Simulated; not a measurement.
Harmonic frequencies (cm⁻¹) at PBE0-D4/def2-TZVP from the program: 70, 72, 101, 142, 201, 253, 304, 450, 491, 500, 556, 724, 836, 876, 926, 1133, 1144, 1355, 1637, 2581, 2616, 2675, 3537, 3648.

Each molecule was computed in one conformer, which needn't be the lowest.

**Question.** Which molecule is it?
A. `[BH2][In]([Cl])[BH]N`
B. `OB(F)[NH][AlH2]`
C. `ClC1([TeH])CC1`
D. `C=C1[SiH2]C1Br`

**Answer.** A.

Wall times of runs on species here: PBE0-D4/def2-TZVP vibrational analysis (4 runs), 1.9 to 3.4 min each. They ran on 2 to 4 threads of various Arm Neoverse and Intel Xeon processors. Shared hosts; development build.
